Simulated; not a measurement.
Basis sets compared for Au(NCMe)F (C2H3AuFN). Charge 0, multiplicity 1. Geometry PBE0-D4/def2-SVP. The program on 4 threads of Arm Neoverse V2 on a shared host; times are rough, and most runs start from earlier orbitals.

```csv
atom,x (Å),y (Å),z (Å)
Au1,-1.632,-2.269,-0.101
N2,-0.505,-0.697,-0.035
C3,0.169,0.238,0.009
C4,1.014,1.410,0.063
H5,2.047,1.119,0.306
H6,0.647,2.103,0.834
H7,1.008,1.923,-0.910
F8,-2.749,-3.827,-0.165
```

In the def2 sets Au takes a core potential; there is no spin–orbit coupling.

Binding counts from free atoms (Au doublet, N quartet, C triplet, H doublet, F doublet) in the same basis, without a counterpoise term.

```
                            level  functions  energy (Eh)  HOMO (eV)  LUMO (eV)  binding per atom (eV)  wall time
                  PBE-D4/def2-SVP        103    -367.9708      -5.87      -1.66                   4.17     0.85 s
                 PBE-D4/def2-TZVP        182    -368.2562      -6.12      -1.78                   4.14      1.5 s
r2SCAN-D4/def2-TZVP (with forces)        182    -368.4078      -6.35      -1.57                   4.00      3.5 s
                 PBE0-D4/def2-SVP        103    -367.9209      -7.34      -0.77                   3.99      1.1 s
                PBE0-D4/def2-TZVP        182    -368.2044      -7.40      -0.85                   3.97        2 s
```

**Question.** Estimate the rows for PBE-D4/def2-TZVPD, r2SCAN-D4/def2-TZVPD, PBE0-D4/def2-TZVPD.

**Answer.** 
```
               level  functions  energy (Eh)  HOMO (eV)  LUMO (eV)  binding per atom (eV)  wall time
   PBE-D4/def2-TZVPD        221    -368.2598      -6.18      -1.82                   4.15      2.3 s
r2SCAN-D4/def2-TZVPD        221    -368.4110      -6.39      -1.59                   4.00      4.4 s
  PBE0-D4/def2-TZVPD        221    -368.2077      -7.42      -0.89                   3.98      2.7 s
```
